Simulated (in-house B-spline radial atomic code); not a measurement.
Whole-atom quantities along the 27-electron series, configuration [Ar] 3d9. Breit and QED terms are first order and not part of the total energy; the density at the nucleus is averaged over the nuclear charge. Computed with an all-electron radial atomic-structure program (B-spline basis): Dirac-Hartree-Fock, average of the configuration, finite nuclei.

For ions that NIST doesn't list, the configuration is carried over from the isoelectronic series.

```tsv
ion	Z	E/Z² (Eh)	Σ<r²> (bohr²)	n(0)/Z³ (bohr⁻³)	Lamb diamagnetic shielding (ppm)	repulsion over attraction	Breit energy (eV)	vacuum polarisation (eV)	Dirac less non-relativistic energy (Eh)
Mt82+	109	-3.0795	0.26024	17.008	15224.6	0.04328	1687.7	-637.51	-5298.5
Ds83+	110	-3.0952	0.25386	17.986	15532.6	0.042627	1747.96	-680.66	-5554.14
Rg84+	111	-3.1114	0.24767	19.124	15852	0.041974	1810.4	-727.55	-5822.27
Cn85+	112	-3.1279	0.24166	20.289	16181.3	0.041325	1874.95	-777.6	-6102.15
Fl87+	114	-3.1621	0.23017	22.905	16875.3	0.040036	2011.03	-889.47	-6701.32
Mc88+	115	?	?	?	?	?	?	?	?
Lv89+	116	-3.1982	0.21934	25.982	17622	0.038753	2157.27	-1019.58	-7357.93
Ts90+	117	?	?	?	?	?	?	?	?
Og91+	118	-3.2363	0.20911	29.589	18428.5	0.037476	2314.79	-1171.22	-8078.07
```

Question: Fill in the row of Mc88+.

Answer: E/Z² (Eh): -3.1799; Σ<r²> (bohr²): 0.22467; n(0)/Z³ (bohr⁻³): 24.424; Lamb diamagnetic shielding (ppm): 17242.3; repulsion over attraction: 0.039392; Breit energy (eV): 2082.87; vacuum polarisation (eV): -952.36; Dirac less non-relativistic energy (Eh): -7022.51.

Question: Fill in the row of Ts90+.

Answer: E/Z² (Eh): -3.217; Σ<r²> (bohr²): 0.21415; n(0)/Z³ (bohr⁻³): 27.716; Lamb diamagnetic shielding (ppm): 18017.3; repulsion over attraction: 0.038114; Breit energy (eV): 2234.55; vacuum polarisation (eV): -1092.49; Dirac less non-relativistic energy (Eh): -7709.67.

Question: With what power of Z does the column «Breit energy (eV)» change over this range?

Answer: A fit of the logarithm of its size against log Z from Z = 109 to 118 has slope 3.98.

Run times: 18 timed runs behind this took 0.03 to 0.84 s of wall time each (median 0.26 s), on one thread (processor not recorded).
